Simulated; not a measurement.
Exchange energies: the exact (Fock) value of the Kohn-Sham orbitals and density-functional approximations, as 100 (|E| - |E exact|)/|E exact|, negative where the magnitude is too small. Species: No+ [Rn] 5f14 7s1; Rn33+ [Kr] 4d10 4f7. Calculated with a radial shooting solver on a logarithmic mesh with Libxc functionals: non-relativistic Kohn-Sham, exchange-only B88, spin-polarised, spherical densities, point nucleus. Every spin shell is full or empty, so the densities are truly spherical. Functionals are evaluated on that one density, not self-consistently.

exact (hartree): No+ -511.572; Rn33+ -343.906
LDA: No+ -3.36; Rn33+ -4.22
B88: No+ +0.09; Rn33+ -0.07
PBEsol: No+ -1.58; Rn33+ -2.03
RPBE: No+ -0.19; Rn33+ -0.33
PW86: No+ -0.43; Rn33+ -0.50
OPTX: No+ +2.22; Rn33+ +1.75
WC: No+ -0.52; Rn33+ -0.84
SOGGA: No+ -1.59; Rn33+ -2.05
EV93: No+ -0.53; Rn33+ -0.46
APBE: No+ +0.24; Rn33+ +0.11
SCAN: No+ +0.02; Rn33+ -0.05
r2SCAN: No+ -0.21; Rn33+ -0.28
MS2: No+ -0.64; Rn33+ -0.78
Tao-Mo: No+ -0.79; Rn33+ -0.95

Time and hardware: of two timed runs behind this, the shorter needed 0.28 s of wall time and the longer 0.5 s, on one thread (processor not recorded).
